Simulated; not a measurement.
Reaction (formal exchange of groups at the Si–C bond): `CC[SiH2][SiH2]F` + `C=O` → `F[SiH2][SiH3]` + `CCC=O`

Isolated molecules relaxed with PBE0-D4/def2-TZVP; ΔE leaves out vibrations. CCSD(T)/CBS is the MP2 limit (def2-TZVPP, def2-QZVPP) plus CCSD(T) − MP2 in def2-TZVPP, frozen cores. This one scheme is used for every species. DFT in def2-TZVPP. B3LYP here is the variant with VWN-RPA as its local correlation; programs differ in this. Each species was taken in one conformer, which may not be the lowest.

`CC[SiH2][SiH2]F`:

Z-matrix (Å, degrees):
```
C
C 1 1.526
H 1 1.093 2 111.4
H 1 1.093 2 111.4 3 119.8
H 1 1.093 2 111.4 3 -120.1
Si 2 1.881 1 113.4 3 -60.1
H 2 1.095 1 110.5 3 61.5
H 2 1.095 1 110.5 3 178.6
Si 6 2.344 2 112.1 1 -179.4
H 6 1.491 2 110.3 1 -57.5
H 6 1.493 2 110.5 1 61.2
F 9 1.610 6 109.5 2 57.4
H 9 1.489 6 111.6 2 -61.1
H 9 1.487 6 112.4 2 176.8
```

`C=O`:

```xyz
4

C     0.004   -0.002    0.001
O    -0.990    0.593   -0.293
H     0.115   -1.090   -0.184
H     0.871    0.500    0.476
```

`F[SiH2][SiH3]`:

Cartesian coordinates in Å:
```
F -1.850 -0.522 1.203
Si -0.268 -0.617 0.943
Si 0.301 0.624 -0.961
H 0.421 -0.094 2.152
H 0.078 -2.053 0.774
H -0.395 0.092 -2.163
H 1.771 0.515 -1.165
H -0.058 2.055 -0.783
```

`CCC=O`:

Cartesian coordinates in Å:
```
C -0.633 0.517 -0.823
C -0.053 -0.611 0.022
C 0.909 -0.092 1.048
O 2.035 -0.477 1.197
H -1.391 0.136 -1.509
H -1.103 1.280 -0.198
H 0.144 1.002 -1.417
H 0.454 -1.362 -0.586
H -0.864 -1.110 0.569
H 0.502 0.718 1.696
```

| level | ΔE (kcal/mol) | difference from CCSD(T)/CBS |
| --- | --- | --- |
| PBE-D4 | -1.5 | -0.7 |
| PBE0-D4 | -1.6 | -0.8 |
| ωB97X-V | -1.9 | -1.1 |
| ωB97M-V | -1.2 | -0.4 |
| PBE0 | -2.3 | -1.5 |
| B3LYP | -2.6 | -1.8 |
| HF/def2-TZVPP | -3.5 | -2.7 |
| SCS-MP2/def2-TZVPP | -0.9 | -0.1 |
| CCSD/def2-TZVPP | -1.3 | -0.5 |
| CCSD(T)/def2-TZVPP | -1.0 | -0.2 |
| CCSD(T)/CBS | -0.8 | 0 |

Largest T1 diagnostic among the species: 0.015.

In def2-TZVPP, CCSD(T) changes the Hartree–Fock value by +2.5 kcal/mol (the triples alone add +0.2 kcal/mol) and MP2 changes it by +3.0 kcal/mol. The D4 term adds +1.3 kcal/mol with B3LYP and +0.8 kcal/mol with PBE0; it sums over pairs of atoms, weighted by their polarisabilities, and B3LYP, whose exchange is more repulsive, gets the larger term.

CCSD(T)/CBS has its own doubt, a few kJ/mol and more with outer-core shells, so smaller differences from it don't rank the levels.

Wall times of runs on species here (4 to 14 atoms): PBE-D4/def2-TZVPP single point (4 runs), 0.4 to 3.3 s each on 2 to 4 threads; wB97X-V/def2-TZVPP single point (4 runs), 0.95 to 12 s each on 2 to 4 threads; wB97M-V/def2-TZVPP single point (4 runs), 1.2 to 16 s each on 2 to 4 threads; CCSD(T)/def2-QZVPP single point, 7 s on 2 threads; PBE0-D4/def2-TZVP relaxation (4 runs), 4.1 to 45 s each on 2 to 4 threads; PBE0-D4/def2-TZVP vibrational analysis (3 runs), 4 to 49 s each on 2 to 4 threads. They ran on Arm Neoverse V1 or Arm Neoverse V2 (where recorded). Some hosts were shared, so the times are rough. The program was a development build.
